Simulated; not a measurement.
The einsteinium ion Es9+, 90 electrons, occupied as [Rn] 5f4.

Calculated with a radial shooting solver on a logarithmic mesh with Libxc functionals: scalar-relativistic Kohn-Sham, r2SCAN, spin-polarised, spherical densities, finite nucleus; open shells are filled with parallel spins first (spin-orbit coupling, left out, can overturn this in heavy ions); meta-GGA in the generalised Kohn-Sham scheme; Fermi nuclear charge, rms radius 5.85 fm (estimated from 0.836 A^(1/3) + 0.57 fm).

Energy parts (hartree):
total: -33777.6012
kinetic: 41057.8104
electron-nucleus: -86212.9867
Hartree: 11911.3594
exchange-correlation: -533.7843

Orbitals (lengths in bohr, moments of r in powers of bohr; <r^-3> diverges for s and p1/2; r(max) is where P^2 peaks):
orbital	occ.	eigenvalue (hartree)	<1/r>	<r^-3>	r(max)
1s up	1	-5118.986	140.8	-	0.007063
1s down	1	-5118.986	140.8	-	0.007063
2s up	1	-991.3439	33.28	-	0.04296
2s down	1	-991.3438	33.28	-	0.04296
2p up	3	-801.6023	26.56	65360	0.03756
2p down	3	-801.6018	26.56	65360	0.03756
3s up	1	-261.1440	12.18	-	0.1222
3s down	1	-261.1034	12.18	-	0.1222
3p up	3	-209.2051	10.32	16360	0.1269
3p down	3	-209.1619	10.32	16360	0.1268
3d up	5	-169.0061	9.471	1684	0.1042
3d down	5	-168.9730	9.472	1684	0.1042
4s up	1	-73.96616	5.335	-	0.2711
4s down	1	-73.94843	5.332	-	0.2712
4p up	3	-56.99141	4.603	4481	0.2932
4p down	3	-56.98077	4.601	4477	0.2932
4d up	5	-41.59860	4.150	427.4	0.2957
4d down	5	-41.58418	4.149	427.0	0.2958
4f up	7	-25.98004	3.809	98.19	0.2537
4f down	7	-25.94698	3.809	98.14	0.2539
5s up	1	-21.45863	2.459	-	0.5537
5s down	1	-21.34531	2.470	-	0.5524
5p up	3	-16.01065	2.111	1155	0.6170
5p down	3	-15.85914	2.120	1168	0.6154
5d up	5	-10.65118	1.803	96.25	0.6835
5d down	5	-10.47835	1.809	97.08	0.6819
5f up	4	-5.53587	1.406	15.26	0.7941
5f down	0	-5.36905	1.399	15.16	0.7939
6s up	1	-7.19407	1.161	-	1.108
6s down	1	-7.08348	1.146	-	1.114
6p up	3	-5.55264	0.9801	279.1	1.279
6p down	3	-5.48035	0.9674	269.5	1.286

The highest occupied level is 6p down at -149.13 eV. The density falls to 0.001 e/bohr^3 at r = 2.72 bohr. For comparison, the ionisation energy in NIST's Atomic Spectra Database is 157 eV (theoretical). In exact Kohn-Sham theory the highest level is minus the ionisation energy, but local and semilocal functionals leave it too shallow, through self-interaction and a potential that decays too fast; potentials with the right tail come closer. The spin density at the nucleus is -15.5 e/bohr^3 (1s 0.1, 2s -2.6, 3s -42.1, 4s 53.6, 5s -150.4, 6s 125.8). Summed over all electrons, <r^2> = 32.65 bohr^2, which gives a Langevin (diamagnetic) susceptibility term of -25.9 x 10^-6 cm^3/mol. The electron density at the nucleus is 1.255e+07 e/bohr^3 (large components only). Spin moment in Bohr magnetons: 4.

Timing: the run behind this took 0.24 s on one thread (processor not recorded).
